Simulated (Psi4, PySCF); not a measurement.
C$_{2}$H$_{6}$O$_{2}$Se, singlet, geometry from GFN2-xTB, atoms displaced at random by about 0.03 Å a coordinate. Base run: PBE/STO-3G, gradient run with PySCF.

Input for PySCF:
```python
from pyscf import gto, scf, dft

mol = gto.M(
    atom='''
Se    0.329857   -0.066128    0.757679
O     0.571126   -1.287565   -0.630424
C    -0.499331   -1.934141   -1.180229
H    -1.103785   -1.187332   -1.849315
H    -0.090415   -2.715546   -1.748043
H    -1.180780   -2.342787   -0.410724
O     0.140566    1.430675   -0.195380
C    -1.113209    1.904834   -0.701607
H    -1.853612    1.893693    0.108984
H    -0.980340    2.882516   -1.005457
H    -1.441999    1.293324   -1.472687
''',
    basis='sto-3g',
    charge=0,
    spin=0,
    verbose=4,
)

mf = dft.RKS(mol)
mf.xc = 'pbe'
mf.kernel()
g = mf.nuc_grad_method()
grad = g.kernel()
```

Programs used: Psi4, PySCF; a row that names a program was run with it.

The coordinate followed is y of atom 7.

Each row names what was changed in the base input (with any setting that the change needs).

```tsv
change	dE/dx (Eh/bohr)	net force (Eh/bohr)
base	-0.042287	0.000084
conv_tol = 1e-4	-0.042105	0.000084
finite difference step (bohr) = 0.05; conv_tol = 1e-11	-0.042396	-
code = psi4	-0.042337	0.000102
finite difference step (bohr) = 0.01; conv_tol = 1e-11	-0.042272	-
grids.level = 0; grid_response = on	-0.041996	0.000000
finite difference step (bohr) = 1e-3; conv_tol = 1e-11	-0.042267	-
conv_tol = 1e-6	-0.042253	0.000084
grids.level = 1; grid_response = off	-0.042145	0.001565
finite difference step (bohr) = 1e-4; conv_tol = 1e-11	-0.042267	-
finite difference step (bohr) = 0.2; conv_tol = 1e-11	-0.044327	-
grids.level = 1; grid_response = on	-0.042499	0.000000
```

The net force is zero for an exact gradient.
